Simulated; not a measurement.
1-butyl-3-methylimidazolium salts: binding per atom (eV) at several levels, gas phase, relaxed structures. Core potentials for I in the def2 sets, no spin–orbit coupling. Binding counts from free atoms in the multiplicity of their measured ground term, without zero-point energy. The structures are stationary points that may keep the symmetry of their start. Correlated methods freeze inner cores and use unrestricted references for open shells.

```
                                                   species    state            geometry  PBE-D4/def2-SVP  PBE-D4/def2-TZVP  r2SCAN-D4/def2-TZVP  PBE0-D4/def2-SVP  PBE0-D4/def2-TZVP  MP2/def2-SVP
           1-butyl-3-methylimidazolium bromide (C8H15BrN2)  singlet     PBE-D4/def2-SVP             4.38              4.33                 4.21              4.30               4.24          4.07
          1-butyl-3-methylimidazolium chloride (C8H15ClN2)  singlet     PBE-D4/def2-SVP             4.39              4.34                 4.22              4.31               4.25          4.07
             1-butyl-3-methylimidazolium iodide (C8H15IN2)  singlet     PBE-D4/def2-SVP             4.37              4.31                 4.19              4.29               4.23          4.06
1-butyl-3-methylimidazolium tetrafluoroborate (C8H15BF4N2)  singlet     PBE-D4/def2-SVP             4.63              4.56                 4.44              4.53               4.46          4.34
        1-butyl-3-methylimidazolium dicyanamide (C10H15N5)  singlet  r2SCAN-D4/def2-SVP             4.72              4.66                 4.48              4.59               4.53          4.35
     1-butyl-3-methylimidazolium nonaflate (C12H15F9N2O3S)  singlet     PBE-D4/def2-SVP             4.58              4.52                 4.36              4.41               4.36          4.21
```

Cost: 76 timed runs behind this (inputs of 26 to 42 atoms) took 3.8 s to 4.5 min of wall time each (median 21 s), on 2 to 4 threads of various AMD EPYC and Arm Neoverse processors, plus one NVIDIA H100 GPU for 13 of the runs. Of these: MP2/def2-SVP single point (6 runs, 26 to 42 atoms), 6.5 to 19 s each on 2 to 4 threads, plus one NVIDIA H100 GPU for one of the runs; r2SCAN-D4/def2-SVP relaxation (30 atoms), 4.5 min on 4 threads. Each time covers all that its run computed. The hosts and some GPUs were shared with other jobs. The program was a development build.
